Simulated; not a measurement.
## Molecular dynamics of CH6AlNOS

Input:

```yaml
crystal:
  periodic: [false, false, false]
  atoms:
    - { symbol: Al, position_ang: [0.0546, -0.2868, 1.6541] }
    - { symbol: "N", position_ang: [-0.5925, 0.3158, -0.405] }
    - { symbol: C, position_ang: [0.247, 0.296, -1.5858] }
    - { symbol: S, position_ang: [0.0827, 1.7817, 2.1083] }
    - { symbol: H, position_ang: [-0.3524, 1.3418, 0.422] }
    - { symbol: O, position_ang: [0.2847, -1.8633, 2.0129] }
    - { symbol: H, position_ang: [-1.5739, 0.3494, -0.6604] }
    - { symbol: H, position_ang: [1.2902, 0.346, -1.2758] }
    - { symbol: H, position_ang: [0.0358, 1.1425, -2.2464] }
    - { symbol: H, position_ang: [0.1029, -0.6302, -2.1504] }
    - { symbol: H, position_ang: [0.4209, -2.7929, 2.1264] }
magnetization:
  spin_polarized: true
basis:
  gaussian: { orbitals: STO-3G }
hamiltonian:
  xc: b3lyp
md:
  timestep: 0.5
  n_steps: 150
  ensemble: nve
  temperature: 100.0
  initial_velocities: maxwell_boltzmann
  seed: 161561
```

Launched with:

```bash
$ dft run input.yaml --threads 1 --pin off --max-ram 2048MiB --backend cpu --events-out ev --progress --plain --runs-dir out
```

It starts from a rough guess of a transition structure, not a stationary point.

Output, in part (one step line in 6, the closing report, with atoms numbered from 0):

```
md step     0: t =     0.00 fs  T =   100.0 K  F+E_penalty+E_count = -21842.44990242 eV  E_kin = 0.116334 eV  conserved = -21842.33356842 eV  (25 SCF iters)
md step     6: t =     3.00 fs  T =   253.8 K  F+E_penalty+E_count = -21842.63074310 eV  E_kin = 0.295212 eV  conserved = -21842.33553123 eV  (30 SCF iters)
md step    12: t =     6.00 fs  T =   456.0 K  F+E_penalty+E_count = -21842.86648422 eV  E_kin = 0.530432 eV  conserved = -21842.33605184 eV  (30 SCF iters)
md step    18: t =     9.00 fs  T =   648.6 K  F+E_penalty+E_count = -21843.09000236 eV  E_kin = 0.754580 eV  conserved = -21842.33542254 eV  (29 SCF iters)
md step    24: t =    12.00 fs  T =   808.6 K  F+E_penalty+E_count = -21843.27583826 eV  E_kin = 0.940635 eV  conserved = -21842.33520356 eV  (29 SCF iters)
md step    30: t =    15.00 fs  T =  1094.6 K  F+E_penalty+E_count = -21843.60915842 eV  E_kin = 1.273384 eV  conserved = -21842.33577439 eV  (28 SCF iters)
md step    36: t =    18.00 fs  T =  1313.6 K  F+E_penalty+E_count = -21843.86546103 eV  E_kin = 1.528152 eV  conserved = -21842.33730895 eV  (28 SCF iters)
md step    42: t =    21.00 fs  T =  1051.7 K  F+E_penalty+E_count = -21843.55892031 eV  E_kin = 1.223466 eV  conserved = -21842.33545426 eV  (29 SCF iters)
md step    48: t =    24.00 fs  T =   871.5 K  F+E_penalty+E_count = -21843.35000626 eV  E_kin = 1.013902 eV  conserved = -21842.33610404 eV  (28 SCF iters)
md step    54: t =    27.00 fs  T =   894.6 K  F+E_penalty+E_count = -21843.37536926 eV  E_kin = 1.040708 eV  conserved = -21842.33466149 eV  (27 SCF iters)
md step    60: t =    30.00 fs  T =  1282.9 K  F+E_penalty+E_count = -21843.82973243 eV  E_kin = 1.492396 eV  conserved = -21842.33733663 eV  (27 SCF iters)
md step    66: t =    33.00 fs  T =  1480.8 K  F+E_penalty+E_count = -21844.05820039 eV  E_kin = 1.722687 eV  conserved = -21842.33551309 eV  (27 SCF iters)
md step    72: t =    36.00 fs  T =  1734.5 K  F+E_penalty+E_count = -21844.35440637 eV  E_kin = 2.017804 eV  conserved = -21842.33660204 eV  (26 SCF iters)
md step    78: t =    39.00 fs  T =  1643.3 K  F+E_penalty+E_count = -21844.24808538 eV  E_kin = 1.911740 eV  conserved = -21842.33634529 eV  (26 SCF iters)
md step    84: t =    42.00 fs  T =  1559.6 K  F+E_penalty+E_count = -21844.14962822 eV  E_kin = 1.814303 eV  conserved = -21842.33532546 eV  (26 SCF iters)
md step    90: t =    45.00 fs  T =  1533.4 K  F+E_penalty+E_count = -21844.11872673 eV  E_kin = 1.783876 eV  conserved = -21842.33485121 eV  (26 SCF iters)
md step    96: t =    48.00 fs  T =  1519.7 K  F+E_penalty+E_count = -21844.10413694 eV  E_kin = 1.767939 eV  conserved = -21842.33619809 eV  (26 SCF iters)
md step   102: t =    51.00 fs  T =  1479.1 K  F+E_penalty+E_count = -21844.05591603 eV  E_kin = 1.720688 eV  conserved = -21842.33522785 eV  (27 SCF iters)
md step   108: t =    54.00 fs  T =  1606.5 K  F+E_penalty+E_count = -21844.20459315 eV  E_kin = 1.868870 eV  conserved = -21842.33572358 eV  (27 SCF iters)
md step   114: t =    57.00 fs  T =  1620.4 K  F+E_penalty+E_count = -21844.22100994 eV  E_kin = 1.885030 eV  conserved = -21842.33597976 eV  (28 SCF iters)
md step   120: t =    60.00 fs  T =  1512.3 K  F+E_penalty+E_count = -21844.09533269 eV  E_kin = 1.759349 eV  conserved = -21842.33598353 eV  (27 SCF iters)
md step   126: t =    63.00 fs  T =  1382.7 K  F+E_penalty+E_count = -21843.94348978 eV  E_kin = 1.608602 eV  conserved = -21842.33488759 eV  (28 SCF iters)
md step   132: t =    66.00 fs  T =  1577.1 K  F+E_penalty+E_count = -21844.17056211 eV  E_kin = 1.834706 eV  conserved = -21842.33585660 eV  (28 SCF iters)
md step   138: t =    69.00 fs  T =  1830.5 K  F+E_penalty+E_count = -21844.46548515 eV  E_kin = 2.129528 eV  conserved = -21842.33595710 eV  (28 SCF iters)
md step   144: t =    72.00 fs  T =  2015.9 K  F+E_penalty+E_count = -21844.68167620 eV  E_kin = 2.345213 eV  conserved = -21842.33646329 eV  (26 SCF iters)
md step   150: t =    75.00 fs  T =  1979.5 K  F+E_penalty+E_count = -21844.63889812 eV  E_kin = 2.302806 eV  conserved = -21842.33609258 eV  (27 SCF iters)
Total energy: -21844.63910536 eV, -802.7756802937 hartree
Atom 0 at    -0.127922     0.044716     1.160124 Å, force     0.681568    -3.921677     3.096278 eV/Å
Atom 1 at    -0.623271    -0.450598    -0.433329 Å, force     1.220984     2.616043    -2.932829 eV/Å
Atom 2 at     0.264925     0.173824    -1.571384 Å, force    -0.202447     0.591601     1.149945 eV/Å
Atom 3 at     0.228345     1.691626     2.459307 Å, force    -0.000226     0.340199    -0.323497 eV/Å
Atom 4 at     0.074572     2.816991     1.679507 Å, force    -0.050034    -0.742913    -0.104773 eV/Å
Atom 5 at     0.262233    -1.502537     2.089873 Å, force    -0.138500     2.545504    -0.175852 eV/Å
Atom 6 at    -0.635657    -1.449475    -0.654000 Å, force    -0.151774    -1.280725     0.115740 eV/Å
Atom 7 at     0.853502     1.064751    -1.199277 Å, force    -0.347735    -0.826381     0.029376 eV/Å
Atom 8 at    -0.318337     0.609791    -2.397852 Å, force    -0.459881    -0.329349    -0.301972 eV/Å
Atom 9 at     1.004131    -0.536466    -2.010486 Å, force    -0.335960     0.061875     0.255398 eV/Å
Atom 10 at    -0.230802    -2.378447     1.856148 Å, force    -0.215993     0.945822    -0.807814 eV/Å
Dipole moment:    -0.061023     0.090814    -0.427611 e Å
```

All steps were run. The conserved energy stayed within 0.42 meV per atom of its start (net change -0.23 meV per atom), so the integration is sound. The kinetic energy rose, since the run started high on the potential surface and went downhill. A run of 0.075 ps of so small a system gives no equilibrium averages. The orbitals were unrestricted but ended closed-shell. Limits of this set-up: minimal basis.

The planned step would form N2–H5 and break Al1–N2, S4–H5. These pairs go: N2–H5 1.34 → 3.95 Å, Al1–N2 2.24 → 1.74 Å, S4–H5 1.80 → 1.38 Å. In the last frame they stand as before the step (other bonds may differ from the relaxed reactants and products). It ends as one piece, CH6AlNOS. Pairs count as bonded within 1.25 times the sum of covalent radii (0.12 Å more for H–H).

Last frame:

```xyz
11
Properties=species:S:1:pos:R:3
Al -0.128 0.045 1.160
N -0.623 -0.451 -0.433
C 0.265 0.174 -1.571
S 0.228 1.692 2.459
H 0.075 2.817 1.679
O 0.262 -1.502 2.090
H -0.636 -1.450 -0.654
H 0.854 1.065 -1.199
H -0.318 0.610 -2.398
H 1.004 -0.536 -2.010
H -0.231 -2.378 1.856
```

The run took 9.9 min on 1 thread of Arm Neoverse V1, with other jobs on the host, peak memory 0.15 GiB.
